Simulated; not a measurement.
Problem. Coulomb parameter of the 4d shell of the palladium ion Pd3+ in the model configuration [Kr] 4d6 5s1, as a second difference U = [E(n + 0.5) + E(n - 0.5) - 2 E(n)] / (0.5)^2 with all orbitals relaxed. "Bare": the charge of the atom changes with n. "Screened": the 5s shell takes up the change at fixed total charge, which measures U(4d,4d) + U(5s,5s) - 2 U(4d,5s). Method: scalar-relativistic Kohn-Sham, PBEsol, spin-unpolarised, spherical densities, finite nucleus; Fermi nuclear charge, rms radius 4.5318 fm; computed with a radial shooting solver on a logarithmic mesh with Libxc functionals. Estimate both.

Solution. U(bare) = 15.342 eV, U(screened by 5s) = 2.288 eV, against the Slater integral F0(4d,4d) = 19.370 eV with frozen orbitals.

Time and hardware: 5 timed runs behind this took 0.11 s of wall time each, on one thread (processor not recorded).
